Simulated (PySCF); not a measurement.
Ground-state electric properties of a mixed set of molecules.

All values: CAM-B3LYP/def2-SVPD (PySCF) at PBE0-D3(BJ)/def2-SVP geometries, gas phase, one conformer each. Core orbitals are frozen in the response; Δα² is half the sum of the squared differences of the principal polarisabilities. Atoms past krypton carry effective core potentials. The calculation is non-relativistic apart from the core potentials, for germanium too.

**Question.** Rank by HOMO–LUMO gap, highest first.
A. `[I][Sn][I]`
B. `C[C@H](Cl)CCCl`
C. `CCCCCCCO`
D. `F[C@@H]1[C@@H](B(Cl)Cl)C12CC2`
E. `C=C/C=C\c1cc(F)cs1`
F. `[GeH3][O]c1cnoc1`

**Answer.** B (11.06 eV), C (10.64 eV), D (9.31 eV), F (8.61 eV), E (6.40 eV), A (5.88 eV).

**Question.** Rank by HOMO energy, highest first.
A. `C=C/C=C\c1cc(F)cs1`
B. `F[C@@H]1[C@@H](B(Cl)Cl)C12CC2`
C. `C=C/C=C\C(F)=C(F)F`
D. `COP(=O)(OC)OC`
E. `C/C=N/C(C)C`
F. `[I][Sn][I]`

**Answer.** A (-7.31 eV), C (-7.61 eV), F (-8.38 eV), E (-8.61 eV), B (-9.65 eV), D (-9.98 eV).

**Question.** Rank by vertical ionisation energy (ΔSCF), lowest first.
A. `COP(=O)(OC)OC`
B. `C=C/C=C\C1=CC(F)=CS1`
C. `FC(F)=C(/C=C\C=C)F`
D. `CCCCCCCO`
E. `[I][Sn][I]`

**Answer.** B (7.88 eV), C (8.32 eV), E (9.19 eV), D (10.29 eV), A (10.80 eV).

All values together:

| SMILES | formula | μ (D) | HOMO (eV) | LUMO (eV) | α (Å³) | Δα (Å³) | electrons | α per electron (Å³) | ΔSCF removal energy (eV) |
| --- | --- | --- | --- | --- | --- | --- | --- | --- | --- |
| COP(=O)(OC)OC | C3H9O4P | 1.03 | -9.98 | 1.11 | 10.85 | 2.05 | 74 | 0.147 | 10.80 |
| C=C/C=C\c1cc(F)cs1 | C8H7FS | 1.36 | -7.31 | -0.91 | 19.12 | 18.42 | 80 | 0.239 | 7.88 |
| [I][Sn][I] | SnI2 | 2.77 | -8.38 | -2.50 | 17.91 | 10.16 | 156 | 0.115 | 9.19 |
| [GeH3][O]c1cnoc1 | C3H5GeNO2 | 4.49 | -8.25 | 0.36 | 11.15 | 4.61 | 78 | 0.143 | – |
| C=C/C=C\C(F)=C(F)F | C6H5F3 | 1.55 | -7.61 | -0.66 | 13.57 | 15.51 | 68 | 0.200 | 8.32 |
| F[C@@H]1[C@@H](B(Cl)Cl)C12CC2 | C5H6BCl2F | 1.71 | -9.65 | -0.34 | 14.20 | 3.86 | 84 | 0.169 | 10.33 |
| C/C=N/C(C)C | C5H11N | 1.51 | -8.61 | 1.20 | 10.85 | 3.98 | 48 | 0.226 | – |
| CCCCCCCO | C7H16O | 1.85 | -9.33 | 1.32 | 13.71 | 4.37 | 66 | 0.208 | 10.29 |
| C[C@H](Cl)CCCl | C4H8Cl2 | 2.45 | -9.82 | 1.24 | 11.49 | 1.87 | 66 | 0.174 | 10.71 |

Conformers: `[CH3:1][O:2][P:3](=[O:4])([O:5][CH3:6])[O:7][CH3:8]` with C1–O2–P3–O4 -42°, O2–P3–O5–C6 81°, O2–P3–O7–C8 -170°; `[CH2:1]=[CH:2]/[CH:3]=[CH:4]\[c:5]1[cH:6][c:7]([F:8])[cH:9][s:10]1` with C1–C2–C3–C4 180°, C3–C4–C5–C6 -179°; `[GeH3:1][O:2][c:3]1[cH:4][n:5][o:6][cH:7]1` with Ge1–O2–C3–C4 -178°; `[CH2:1]=[CH:2]/[CH:3]=[CH:4]\[C:5]([F:6])=[C:7]([F:8])[F:9]` with C1–C2–C3–C4 180°, C3–C4–C5–F6 -1°; `[F:1][C@@H:2]1[C@@H:3]([B:4]([Cl:5])[Cl:6])[C:7]12[CH2:8][CH2:9]2` with C2–C3–B4–Cl5 34°; `[CH3:1]/[CH:2]=[N:3]/[CH:4]([CH3:5])[CH3:6]` with C2–N3–C4–C5 119°; `[CH3:1][CH2:2][CH2:3][CH2:4][CH2:5][CH2:6][CH2:7][OH:8]` with C1–C2–C3–C4 -176°, C2–C3–C4–C5 -65°, C3–C4–C5–C6 -179°, C4–C5–C6–C7 68°, C5–C6–C7–O8 180°; `[CH3:1][C@H:2]([Cl:3])[CH2:4][CH2:5][Cl:6]` with C1–C2–C4–C5 -176°, C2–C4–C5–Cl6 63°.

A dash marks a removal energy that wasn't run or isn't settled.

**Question.** By how much does the ΔSCF value exceed −ε(HOMO) over the species that have both?

**Answer.** By 0.56 to 0.97 eV, 0.78 eV on average, over 7 species.

Cost: 9 timed runs behind this (TDDFT CAM-B3LYP/def2-SVPD; inputs of 3 to 24 atoms) needed 33 s to 5.9 min of wall time each (median 2.6 min), on one thread of Arm Neoverse V1 or Intel Xeon Platinum 8488C (where recorded). Some hosts were shared with other jobs.
